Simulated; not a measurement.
Two isomers of C2H5NOSi: A = `C1=NCO[SiH2]1`, B = `OC1=NC[SiH2]1`.

Program: an electronic-structure code. Geometries: PBE0-D4/def2-TZVP. ΔE: electronic, gas phase. CCSD(T)/CBS adds triple-zeta CCSD(T) − MP2 to the extrapolated MP2 energy (def2 sets, frozen cores). DFT in def2-TZVPP. B3LYP here is the variant with VWN-RPA as its local correlation; programs differ in this. Each species was taken in one conformer, which may not be the lowest.

Question: Which is lower in electronic energy at CCSD(T)/CBS, and by how much? (Estimate.)

Answer: Computed: A, by 131.0 kJ/mol.

Question: Give E(B) − E(A) in kJ/mol with PBE-D4, B3LYP, r2SCAN-D4, HF/def2-TZVPP, MP2/def2-TZVPP, CCSD(T)/def2-TZVPP, B2PLYP. (Best estimate.)

Answer: The calculation gave: PBE-D4 110.2, B3LYP 128.1, r2SCAN-D4 125.5, HF/def2-TZVPP 151.4, MP2/def2-TZVPP 128.7, CCSD(T)/def2-TZVPP 131.5, B2PLYP 130.4. None reverses the order clearly.

Largest T1 diagnostic: 0.014.

In def2-TZVPP, CCSD(T) changes the Hartree–Fock value by −19.9 kJ/mol (the triples alone add −3.8 kJ/mol) and MP2 changes it by −22.7 kJ/mol. From PBE to PBE0 (25 % exact exchange), in def2-TZVPP and without D4, E(B) − E(A) moves by +8.5 kJ/mol.

Wall times of runs on species here (10 atoms): PBE-D4/def2-TZVPP single point (2 runs), 1.8 to 2.1 s each; CCSD(T)/def2-TZVPP single point (2 runs), 73 to 95 s each. They ran on 4 threads of Arm Neoverse V1 or Arm Neoverse V2. The hosts were shared, and the program was a development build.
